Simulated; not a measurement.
Values are calculated unless marked as measured or tabulated.
Species: Rf3+. Configuration: [Rn] 5f14 7s1. Level of theory: scalar-relativistic Kohn-Sham, LDA (Slater exchange, Perdew-Wang correlation), spin-polarised, spherical densities, finite nucleus; open shells are filled with parallel spins first (spin-orbit coupling, left out, can overturn this in heavy ions); Fermi nuclear charge, rms radius 5.95 fm (estimated from 0.836 A^(1/3) + 0.57 fm) (a radial shooting solver on a logarithmic mesh with Libxc functionals).

Normalised radial functions P(r) = r R(r), r in bohr:

r,6p up,5f down,7s down
0.00167,0.0084,0.0000,0.0539
0.002281,0.0136,0.0000,0.0601
0.003091,0.0214,0.0000,0.0643
0.004223,0.0337,0.0000,0.0646
0.005769,0.0522,0.0000,0.0582
0.007882,0.0785,0.0001,0.0419
0.01068,0.1122,0.0004,0.0144
0.01459,0.1517,0.0012,-0.0249
0.01994,0.1851,0.0036,-0.0671
0.02702,0.1896,0.0098,-0.0930
0.03691,0.1344,0.0261,-0.0782
0.05043,-0.0007,0.0646,-0.0062
0.06889,-0.1768,0.1450,0.0930
0.09337,-0.2617,0.2810,0.1287
0.1276,-0.1121,0.4664,0.0233
0.1743,0.2201,0.6065,-0.1472
0.2381,0.3505,0.5277,-0.1396
0.3226,-0.0018,0.1198,0.1036
0.4408,-0.4784,-0.5235,0.2480
0.6022,-0.3451,-1.0279,-0.0149
0.8227,0.3823,-1.1080,-0.3582
1.115,0.9332,-0.8508,-0.2717
1.523,0.9071,-0.4944,0.2289
2.081,0.5178,-0.2185,0.6700
2.82,0.1823,-0.0712,0.6898
3.853,0.0334,-0.0143,0.3902
5.263,0.0026,-0.0015,0.1158
7.191,0.0001,-0.0001,0.0153

6p up: eigenvalue -61.876 eV, 4 radial nodes at r = 0.0504, 0.143, 0.322, 0.708 bohr, <r> = 1.44 bohr, 90 % of the charge inside 2.07 bohr. 5f down: eigenvalue -46.159 eV, 1 radial node at r = 0.343 bohr, <r> = 0.933 bohr, 90 % of the charge inside 1.46 bohr. 7s down (empty): eigenvalue -27.823 eV, 6 radial nodes at r = 0.0121, 0.0514, 0.133, 0.288, 0.595, 1.34 bohr, <r> = 2.68 bohr, 90 % of the charge inside 3.80 bohr.

Cost: the run behind this took 0.35 s of wall time on one thread (processor not recorded).
